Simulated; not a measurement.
Start from `BOC(C)C` and change one element to get `CC(C)[O][InH2]`.

PBE0-D4/def2-TZVP geometries, multiplicity 1. Each molecule was computed in one conformer, which needn't be the lowest.

Elements past krypton have def2 core potentials.

| property | `BOC(C)C` |
| --- | --- |
| ideal-gas entropy at 298 K and 1 bar (rigid rotor, harmonic PBE0-D4/def2-TZVP) / J/(mol·K) | 330 |
| zero-point energy (PBE0-D4/def2-TZVP) / kJ/mol | 315.5 |
| size of the dipole moment (B3LYP/def2-TZVPP) / D | 1.83 |
| LUMO energy (ωB97M-V/def2-TZVPP) / eV | 1.54 |
| HOMO energy (ωB97M-V/def2-TZVPP) / eV | -10.85 |
| HOMO–LUMO gap (PBE/def2-TZVPP) / eV | 5.73 |

(1) Give the same properties after the change, and the shifts. (Best estimate.)

Results:

(1) The calculation gave: 
```tsv
property	`CC(C)[O][InH2]`	shift
ideal-gas entropy at 298 K and 1 bar (rigid rotor, harmonic PBE0-D4/def2-TZVP) / J/(mol·K)	383	53
zero-point energy (PBE0-D4/def2-TZVP) / kJ/mol	287.0	-28.5
size of the dipole moment (B3LYP/def2-TZVPP) / D	1.50	-0.33
LUMO energy (ωB97M-V/def2-TZVPP) / eV	-0.11	-1.65
HOMO energy (ωB97M-V/def2-TZVPP) / eV	-9.69	1.16
HOMO–LUMO gap (PBE/def2-TZVPP) / eV	3.73	-2.00
```

With PBE0 the HOMO rises by 1.16 eV and the LUMO falls by 1.24 eV, so the gap narrows by about 2.40 eV. PBE moves the HOMO by 1.06 eV and ωB97M-V by 1.16 eV. Dipoles are sizes alone; their direction can turn. Modes under 60 cm⁻¹, often nearly free rotors, make the harmonic entropy too high.

B3LYP here is the variant with VWN-RPA as its local correlation; programs differ in this.

Positive LUMOs are unbound, so they and the gaps depend on the basis.

Wall-clock times of runs on species here (14 atoms): PBE0-D4/def2-TZVPP single point (2 runs), 2.1 to 2.9 s each on 2 to 4 threads, plus one NVIDIA H100 GPU for one of the runs; PBE0-D4/def2-TZVP vibrational analysis (2 runs), 1.9 to 2.8 min each on 2 to 4 threads, plus one NVIDIA H100 GPU for one of the runs. The processor was AMD EPYC 7R13 (where recorded). Some hosts and some GPUs were shared, so the times are rough. The program was a development build.
